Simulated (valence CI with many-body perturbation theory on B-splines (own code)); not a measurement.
**E1 line list for Sg91+**

Method: valence CI with perturbative core correlation (CI+MBPT): five valence electrons over a frozen Dirac-Fock core [Ne], radial functions for each j: 11 s, 11 p, 10 d, 8 f, 5 g, 2 h, with the one-electron correlation potential Σ1 (screened to all orders), the two-electron term Σ2, the three-electron term Σ3, Breit, model QED; selected single and double excitations, second order for the rest, scaled by the run's own slope (own B-spline code, finite nucleus).

No measured spectrum was set against this ion. As an estimate, large intervals hold to a few tenths of a per cent, small ones and those within an open d or f shell to about a per cent. Among the levels kept, up to 3800 cm⁻¹ of a level comes from second order outside the variational space, and about a tenth of that is noise between levels of different J, which matters for small intervals.

Lines 201 to 250 of 573 in falling wavelength, among levels below 5739.7 eV, chosen from the strongest by gf and those to the six lowest levels. Wavelengths and rates use the calculated energies. Electric multipoles are in the length gauge, E1 and E2 with the static RPA response of the core. Weak lines are less certain than strong ones. Lines between different terms over intervals too small for the method are left out, as are lines whose strength nearly cancels. The highest levels of a list are the least certain.

Levels are named by their leading jj configuration (3d3/2^4 stands for four electrons in 3d with j = 3/2), which in mixed levels can hold well under half, so a name can repeat and another be missing. Letters in brackets count levels of one name in rising energy.

```csv
λ vac (Å),Upper,Lower,A (s⁻¹),S (a.u.) with core polarisation,S without
5.031,(3s 3p1/2 3p3/2^2 3d3/2) J=3/2 [a],(3s^2 3p1/2 3p3/2 3d3/2) J=3/2 [a],7.58e+12,1.91e-03,1.92e-03
5.031,(3s 3p1/2 3p3/2^2 3d5/2) J=7/2 [a],(3s^2 3p1/2 3p3/2 3d5/2) J=7/2 [a],1.12e+13,5.65e-03,5.71e-03
5.023,(3s 3p1/2 3p3/2^2 3d3/2) J=3/2 [e],(3s^2 3p1/2 3p3/2 3d3/2) J=1/2 [c],1.09e+13,2.74e-03,2.77e-03
5.020,(3p1/2^2 3p3/2^2 3d3/2) J=7/2,(3s 3p1/2^2 3p3/2 3d3/2) J=5/2 [b],5.63e+12,2.81e-03,2.84e-03
5.018,(3s 3p1/2 3p3/2^2 3d3/2) J=5/2 [a],(3s^2 3p1/2 3p3/2 3d3/2) J=5/2 [a],4.54e+12,1.70e-03,1.71e-03
5.012,(3s 3p1/2 3p3/2^2 3d5/2) J=7/2 [b],(3s^2 3p1/2 3p3/2 3d5/2) J=7/2 [b],2.41e+12,1.20e-03,1.21e-03
5.010,(3s 3p1/2 3p3/2^3) J=3/2 [a],(3s^2 3p1/2 3p3/2^2) J=5/2,6.60e+11,1.64e-04,1.66e-04
5.004,(3s 3p1/2 3p3/2^2 3d5/2) J=1/2 [a],(3s^2 3p1/2 3p3/2 3d5/2) J=3/2 [a],1.59e+13,1.97e-03,1.99e-03
5.004,(3s 3p1/2 3p3/2^2 3d5/2) J=11/2,(3s^2 3p1/2 3p3/2 3d5/2) J=9/2,1.26e+13,9.38e-03,9.48e-03
5.003,(3s 3p1/2^2 3p3/2 3d3/2) J=5/2 [a],(3s^2 3p1/2^2 3d3/2) J=3/2,2.86e+11,1.06e-04,1.07e-04
4.998,(3s 3p1/2 3p3/2^2 3d5/2) J=9/2 [b],(3s^2 3p1/2 3p3/2 3d5/2) J=9/2,9.23e+12,5.69e-03,5.75e-03
4.998,(3s 3p1/2^2 3p3/2 3d3/2) J=3/2 [a],(3s^2 3p1/2^2 3d3/2) J=3/2,1.82e+12,4.48e-04,4.52e-04
4.998,(3s 3p1/2 3p3/2^2 3d5/2) J=7/2 [b],(3s^2 3p1/2 3p3/2 3d5/2) J=5/2 [b],6.73e+12,3.32e-03,3.35e-03
4.996,(3s 3p1/2 3p3/2^2 3d3/2) J=5/2 [a],(3s^2 3p1/2 3p3/2 3d3/2) J=3/2 [a],8.91e+12,3.29e-03,3.32e-03
4.995,(3s 3p1/2^2 3p3/2 3d5/2) J=5/2,(3s^2 3p1/2^2 3d5/2) J=5/2,6.54e+12,2.41e-03,2.44e-03
4.992,(3s 3p1/2^2 3p3/2^2) J=5/2,(3s^2 3p1/2^2 3p3/2) J=3/2,8.96e+12,3.30e-03,3.33e-03
4.992,(3s 3p1/2 3p3/2^2 3d5/2) J=9/2 [c],(3s^2 3p1/2 3p3/2 3d5/2) J=7/2 [b],1.35e+13,8.29e-03,8.37e-03
4.988,(3s 3p1/2 3p3/2^2 3d3/2) J=5/2 [e],(3s^2 3p1/2 3p3/2 3d3/2) J=3/2 [c],9.89e+12,3.63e-03,3.67e-03
4.986,(3s 3p1/2^2 3p3/2 3d3/2) J=1/2 [a],(3s^2 3p1/2^2 3d3/2) J=3/2,2.99e+11,3.66e-05,3.70e-05
4.981,(3s 3p1/2 3p3/2^2 3d3/2) J=7/2 [a],(3s^2 3p1/2 3p3/2 3d3/2) J=5/2 [a],2.19e+13,1.07e-02,1.08e-02
4.979,(3s 3p1/2 3p3/2^2 3d3/2) J=7/2 [c],(3s^2 3p1/2 3p3/2 3d3/2) J=5/2 [b],3.05e+13,1.49e-02,1.50e-02
4.978,(3s 3p1/2 3p3/2 3d3/2^2) J=3/2 [g],(3s^2 3p1/2 3d3/2^2) J=3/2,1.25e+13,3.04e-03,3.07e-03
4.978,(3s 3p1/2 3p3/2^3) J=3/2 [a],(3s^2 3p1/2 3p3/2^2) J=3/2,2.59e+13,6.31e-03,6.38e-03
4.977,(3s 3p1/2 3p3/2^2 3d5/2) J=3/2 [b],(3s^2 3p1/2 3p3/2 3d5/2) J=5/2 [b],7.02e+12,1.71e-03,1.72e-03
4.974,(3s 3p1/2 3p3/2^2 3d3/2) J=9/2,(3s^2 3p1/2 3p3/2 3d3/2) J=7/2,2.39e+13,1.45e-02,1.46e-02
4.973,(3s 3p1/2^2 3p3/2 3d5/2) J=7/2 [a],(3s^2 3p1/2^2 3d5/2) J=5/2,9.73e+11,4.73e-04,4.77e-04
4.972,(3s 3p1/2 3p3/2^2 3d5/2) J=5/2 [d],(3s^2 3p1/2 3p3/2 3d5/2) J=3/2 [b],4.23e+12,1.54e-03,1.56e-03
4.972,(3s 3p1/2 3p3/2^2 3d3/2) J=3/2 [f],(3s^2 3p1/2 3p3/2 3d3/2) J=3/2 [c],4.63e+12,1.12e-03,1.13e-03
4.971,(3s 3p1/2 3p3/2^2 3d5/2) J=7/2 [c],(3s^2 3p1/2 3p3/2 3d5/2) J=5/2 [b],1.21e+13,5.86e-03,5.92e-03
4.965,(3s 3p1/2 3p3/2^2 3d5/2) J=3/2 [c],(3s^2 3p1/2 3p3/2 3d5/2) J=1/2,1.37e+13,3.32e-03,3.35e-03
4.964,(3s 3p1/2 3p3/2^2 3d5/2) J=5/2 [a],(3s^2 3p1/2 3p3/2 3d5/2) J=3/2 [a],1.18e+13,4.26e-03,4.31e-03
4.963,(3s 3p1/2 3p3/2^2 3d5/2) J=5/2 [c],(3s^2 3p1/2 3p3/2 3d5/2) J=5/2 [b],1.36e+13,4.91e-03,4.96e-03
4.962,(3p1/2^2 3p3/2^2 3d3/2) J=1/2,(3s 3p1/2^2 3p3/2 3d3/2) J=1/2 [b],2.48e+13,2.99e-03,3.02e-03
4.960,(3s 3p1/2 3p3/2^2 3d3/2) J=1/2 [c],(3s^2 3p1/2 3p3/2 3d3/2) J=3/2 [c],1.35e+13,1.63e-03,1.64e-03
4.958,(3s 3p1/2^2 3p3/2 3d5/2) J=3/2 [a],(3s^2 3p1/2^2 3d5/2) J=5/2,4.59e+12,1.10e-03,1.12e-03
4.957,(3s 3p1/2 3p3/2 3d3/2^2) J=3/2 [g],(3s^2 3p1/2 3d3/2^2) J=1/2,8.90e+12,2.14e-03,2.16e-03
4.956,(3s^2 3p3/2 3d3/2^2) J=3/2 [a],(3s^2 3p1/2 3p3/2 3d3/2) J=3/2 [c],1.39e+13,3.34e-03,3.37e-03
4.954,(3s 3p1/2 3p3/2^2 3d3/2) J=3/2 [b],(3s^2 3p1/2 3p3/2 3d3/2) J=3/2 [b],8.08e+12,1.94e-03,1.96e-03
4.954,(3s 3p1/2 3p3/2^2 3d5/2) J=3/2 [a],(3s^2 3p1/2 3p3/2 3d5/2) J=5/2 [a],2.05e+13,4.93e-03,4.98e-03
4.952,(3s 3p1/2 3p3/2^2 3d5/2) J=7/2 [b],(3s^2 3p1/2 3p3/2 3d5/2) J=5/2 [a],1.02e+13,4.89e-03,4.94e-03
4.951,(3s 3p1/2 3p3/2^2 3d5/2) J=5/2 [b],(3s^2 3p1/2 3p3/2 3d5/2) J=5/2 [a],4.92e+12,1.77e-03,1.79e-03
4.950,(3s 3p1/2 3p3/2^2 3d3/2) J=3/2 [b],(3s^2 3p1/2 3p3/2 3d3/2) J=1/2 [b],9.49e+12,2.27e-03,2.30e-03
4.949,(3s 3p1/2 3p3/2^2 3d5/2) J=5/2 [e],(3s^2 3p1/2 3p3/2 3d5/2) J=3/2 [b],1.63e+13,5.86e-03,5.92e-03
4.947,(3s 3p1/2 3p3/2^2 3d5/2) J=1/2 [c],(3s^2 3p1/2 3p3/2 3d5/2) J=1/2,1.21e+13,1.44e-03,1.46e-03
4.946,(3s 3p1/2 3p3/2^3) J=1/2,(3s^2 3p1/2 3p3/2^2) J=1/2,2.81e+13,3.36e-03,3.39e-03
4.944,(3s 3p1/2 3p3/2^2 3d3/2) J=1/2 [c],(3s^2 3p1/2 3p3/2 3d3/2) J=1/2 [c],3.82e+13,4.55e-03,4.60e-03
4.943,(3s 3p1/2 3p3/2^2 3d5/2) J=5/2 [d],(3s^2 3p1/2 3p3/2 3d5/2) J=7/2 [b],9.97e+12,3.57e-03,3.60e-03
4.942,(3s 3p1/2 3p3/2^3) J=5/2,(3s^2 3p1/2 3p3/2^2) J=5/2,3.03e+13,1.08e-02,1.09e-02
4.940,(3s 3p1/2 3p3/2^2 3d5/2) J=1/2 [c],(3s^2 3p1/2 3p3/2 3d5/2) J=3/2 [b],1.73e+13,2.06e-03,2.08e-03
4.940,(3s 3p1/2 3p3/2^2 3d5/2) J=5/2 [b],(3s^2 3p1/2 3p3/2 3d5/2) J=3/2 [a],6.01e+12,2.14e-03,2.17e-03
```

Time and hardware: the calculation behind this took 2.5 min (wall time) on one thread of Arm Neoverse V2. The host was shared with other jobs.
